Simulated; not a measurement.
Reactions of CH₇BClNSi, SMILES `BN(C)[SiH2]Cl`.

Computed with an electronic-structure code on PBE0-D4/def2-TZVP structures; ΔE is electronic, products minus reactants. CCSD(T)/CBS adds triple-zeta CCSD(T) − MP2 to the extrapolated MP2 energy (def2 sets, frozen cores). This one scheme is used for every species, atoms too. Functionals use def2-TZVPP. No spin–orbit coupling; open shells (•) take unrestricted orbitals. Spin–orbit coupling would lower the free atoms: a little for B, C, Cl, Si. Each species was taken in one conformer, which may not be the lowest. Close contacts that the SMILES don't draw, and that count in the energies: Cl···B 2.13 Å in `BC(C)Cl`.

```json
{"reaction": "`BN(C)[SiH2]Cl` → B• + C• + Cl• + 7 H• + N• + Si•", "CCSD(T)/CBS(def2) (kJ/mol)": "4292"}
{"reaction": "`BN(C)[SiH2]Cl` + H–F → `BN(C)[SiH2]F` + HCl", "CCSD(T)/CBS(def2) (kJ/mol)": "-39"}
{"reaction": "`BN(C)[SiH2]Cl` + `NCF` → `FCN[SiH2]Cl` + `BNC`", "CCSD(T)/CBS(def2) (kJ/mol)": "-4"}
{"reaction": "`BN(C)[SiH2]Cl` + `O[SiH2]F` → `BO[SiH2]F` + `CN[SiH2]Cl`", "CCSD(T)/CBS(def2) (kJ/mol)": "?"}
{"reaction": "`BN(C)[SiH2]Cl` + ethanol → `OCC[SiH2]Cl` + `BNC`", "CCSD(T)/CBS(def2) (kJ/mol)": "?"}
{"reaction": "`BN(C)[SiH2]Cl` + `[OH][Al]([Cl])[Cl]` → `C[O][Al]([Cl])[Cl]` + `BN[SiH2]Cl`", "CCSD(T)/CBS(def2) (kJ/mol)": "29"}
{"reaction": "`BN(C)[SiH2]Cl` + `SS` → `SS[SiH2]Cl` + `BNC`", "CCSD(T)/CBS(def2) (kJ/mol)": "-14"}
{"reaction": "`BN(C)[SiH2]Cl` + `BC(C)C` → `BN(C)[SiH2]C` + `BC(C)Cl`", "CCSD(T)/CBS(def2) (kJ/mol)": "98"}
{"reaction": "`BN(C)[SiH2]Cl` + H₂S → `BN(C)[SiH2]S` + HCl", "CCSD(T)/CBS(def2) (kJ/mol)": "49"}
{"reaction": "`BN(C)[SiH2]Cl` + H₂ → `BN(C)[SiH3]` + HCl", "CCSD(T)/CBS(def2) (kJ/mol)": "?"}
```

**Question.** Fill in the missing values. (Estimate.)

**Answer.** Computed: `BN(C)[SiH2]Cl` + `O[SiH2]F` → `BO[SiH2]F` + `CN[SiH2]Cl`: +7.0 kJ/mol; `BN(C)[SiH2]Cl` + ethanol → `OCC[SiH2]Cl` + `BNC`: +50.2 kJ/mol; `BN(C)[SiH2]Cl` + H₂ → `BN(C)[SiH3]` + HCl: +88.6 kJ/mol.

Largest T1 diagnostic: 0.014, for B•.

Wall-clock times of runs on species here (2 to 15 atoms): PBE0-D4/def2-TZVPP single point (24 runs), 0.05 to 6 s each; PBE0-D4/def2-TZVP relaxation (24 runs), 0.15 to 56 s each; CCSD(T)/def2-TZVPP single point (24 runs), 0.1 s to 13 min each; PBE0-D4/def2-TZVP vibrational analysis (22 runs), 0.15 s to 5.3 min each. They ran on 2 to 4 threads of various Arm Neoverse and Intel Xeon processors (where recorded). Some hosts were shared, so the times are rough. The program was a development build.
